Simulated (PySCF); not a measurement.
Isomers C₄H₅F₃O₂Si:

A. SMILES O=C/C(=C/C(F)(F)F)O[SiH3]
B. SMILES O=C/C(=C/C(F)(F)F)[SiH2]O
C. `O=CO/C([SiH3])=C\C(F)(F)F`
D. SMILES O=C/C([SiH3])=C/OC(F)(F)F

Spectrum 1. 13C{1H} NMR (computed): δ 199.7 (CH), 168.2 (C), 142.2 (CH), 133.4 (C).

Spectrum 2. 13C{1H} NMR (computed): δ 166.3 (CH), 165.3 (C), 131.1 (C), 126.2 (CH).

Spectrum 3. 13C{1H} NMR (computed): δ 190.5 (CH), 158.1 (C), 132.7 (C), 115.5 (CH).

Spectrum 4. 13C{1H} NMR (computed): δ 196.1 (CH), 170.9 (CH), 130.6 (C), 130.2 (C).

How the numbers were obtained: PBE0/pcSseg-1 with gauge-including orbitals, coordinates at the GFN2-xTB level, in PySCF 2.14 (relativity neglected, in vacuum, equivalent nuclei averaged, one computed conformer).

References, each an isolated molecule treated in the same way: 13C (186.93 ppm) against TMS. Splittings of carbon signals by F and P are missing where no couplings were computed. Shifts are as computed. Against solution values, carbons near 30 ppm lie about +3 ppm off and those near 130 ppm about +5 ppm. Of 1211 compounds with measured shifts, 218 miss one by over three times the rms of a fit or turn the order of signals round; such compounds aren't used in these exercises.

Question: Which spectrum belongs to which compound?

Answer: 1–B, 2–C, 3–A, 4–D.

- Spectrum 1 (B): 4 13C signals; δC 199.7 is an aldehyde carbonyl carbon; δC 142.2 is a β carbon of a C=C–C=O unit.
- Spectrum 2 (C): 4 13C signals; δC 166.3 is an ester carbonyl carbon; δC 165.3 is an alkene carbon bearing oxygen.
- Spectrum 3 (A): 4 13C signals; δC 190.5 is an aldehyde carbonyl carbon; δC 158.1 is an alkene carbon bearing oxygen.
- Spectrum 4 (D): 4 13C signals; δC 196.1 is an aldehyde carbonyl carbon; δC 170.9 is an alkene carbon bearing oxygen.

Timing: 4 timed runs behind this (PBE0/pcSseg-1 NMR shielding; inputs of 15 atoms) needed 63 s to 2.4 min of wall time each, on one thread of various Arm Neoverse and Intel Xeon processors. The hosts were shared with other jobs.
